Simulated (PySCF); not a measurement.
C₅H₅F, SMILES C=C=C/C=C/F.

Geometry optimised at B3LYP-D3(BJ)/def2-SVP. The structure was generated by enumeration; whether it is a known compound was not checked. The values are those of a single conformer.

Two levels are set side by side: TDA-PBE/def2-SVPD (PySCF) and TDA-ωB97X/def2-SVPD (PySCF). Vertical, same geometry. The lowest singlet is HOMO→LUMO+1 96 % with PBE and HOMO→LUMO+1 79 % with the other functional; states are paired by order. Differences are taken from unrounded values.

```tsv
quantity	TDA-ωB97X	TDA-PBE	TDA-PBE minus TDA-ωB97X
lowest singlet excitation (eV)	5.39	4.58	-0.81
lowest triplet excitation (TDA) (eV)	3.11	2.95	-0.15
first bright state (f over 0.05) (eV)	5.75	5.38	-0.38
its oscillator strength	0.49	0.50	0.00
```

Functionals without exact exchange tend to place singlet excitations lower, as here. Differences between two approximate levels are no errors against the true value.

Rough cost on one machine, each run with all the roots and properties that it gave: TDA-ωB97X against TDA-PBE about 3 times.
